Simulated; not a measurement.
Task: These are the eigenvalues of the occupied orbitals of an atom or ion with whole-number occupations (eV). All-electron calculation, Dirac Kohn-Sham, LB94 model potential, spin-unpolarised, spherical densities, finite nucleus; Fermi nuclear charge, rms radius of each element as measured or else 0.836 A^(1/3) + 0.57 fm. Program: a radial shooting solver on a logarithmic mesh with Libxc functionals.

1s1/2: -113134.3
2s1/2: -25678.41
2p1/2: -25032.95
2p3/2: -21713.34
3s1/2: -10095.70
3p1/2: -9849.363
3p3/2: -8974.235

Which element is it, and in what charge state? The configuration may be excited. Open shells, if any, fill j = l - 1/2 first.

Result: Z = 89, actinium, charge +71: Ac71+ in [Ar]. The list shows which subshells hold electrons but not how many an open one holds; the 1s level, -4157.6 hartree, gives Z - s = 91.2 by -(Z - s)^2/2, which with screening and relativity narrows Z to a few neighbours, and the depths of the outer levels then fix element, charge and occupations together.

Run time: the run behind this needed 0.05 s of wall time on one thread (processor not recorded).
